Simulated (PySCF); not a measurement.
## A survey of $^{33}$S NMR shifts

[PySCF 2.14.0 with density-fitted response routines: NMR shieldings at PBE0/pcSseg-1/GIAO; geometry: GFN2-xTB; single conformer; one averaged value for each set of equivalent atoms; no relativistic terms; no solvent model]

Shieldings were converted by a linear fit to measured shifts: $^{33}$S (scatter 33.3 ppm rms vs sulfate, solution or neat liquid). Occasional misses reach two or three times the rms, and more in compound classes unlike the fitted ones.

Q: Give the $^{33}$S shifts of `FC(F)(F)CS[SiH2][SiH3]`.

A: 
```
              compound             environment  δ (ppm)
FC(F)(F)CS[SiH2][SiH3]  sulfur bonded to C, Si     -494
```

Q: Order these by $^{33}$S shift, lowest first.
A. CC(=O)c1ccc(S)cc1
B. C=COC(=C)c1cccs1
C. CN(S(=O)(=O)F)S(=O)(=O)F
D. FC(F)(F)CS[SiH2][SiH3]

A: D (-494 ppm, sulfur bonded to C, Si), A (-304 ppm, thiol sulfur), B (-114 ppm, aromatic ring sulfur), C (-34 ppm, sulfonyl sulfur).

Timing: 5 timed runs behind this (PBE0/pcSseg-1 NMR shielding; inputs of 13 to 18 atoms) took 27 to 77 s of wall time each (median 50 s), on one thread of various Arm Neoverse and Intel Xeon processors (where recorded). Some hosts were shared, so the times are rough.
